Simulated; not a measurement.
The input (input.yaml):

```yaml
crystal:
  periodic: [false, false, false]
  atoms:
    - { symbol: Sn, position_ang: [0.0, 0.0, 0.0] }
    - { symbol: Cl, position_ang: [0.0, 0.0, 2.76] }
    - { symbol: H, position_ang: [1.6408, 0.0, -0.5794] }
    - { symbol: H, position_ang: [-0.8195, 1.4198, -0.5794] }
    - { symbol: Cl, position_ang: [-1.1351, -1.9666, -0.8025] }
    - { symbol: O, position_ang: [0.8409, -1.973, 0.7126] }
    - { symbol: H, position_ang: [0.2061, -2.7188, 0.466] }
    - { symbol: H, position_ang: [0.5927, -1.3904, 1.9362] }
basis:
  gaussian: { orbitals: def2-SVP }
hamiltonian:
  xc: r2scan
  dispersion: d4
relax:
  f_tol: 0.15
  max_steps: 25
  restrain:
    - { distance: [0, 5], at: 1.96, k: 30.0 }
    - { distance: [7, 1], at: 1.37, k: 30.0 }
    - { distance: [0, 1], at: 3.61, k: 30.0 }
    - { distance: [7, 5], at: 2.21, k: 30.0 }
output:
  orbitals: {}
```

Launched with:

```bash
$ dft run input.yaml --threads 4 --pin off --max-ram 5120MiB --backend cpu --events-out ev --progress --plain --runs-dir out
```

Hardware: 4 threads of Arm Neoverse V1 (shared host).

**Question.** Roughly how long does this run take, and how much memory?

**Answer.** 38 s, with a peak of 0.18 GiB, for 17 ionic steps.
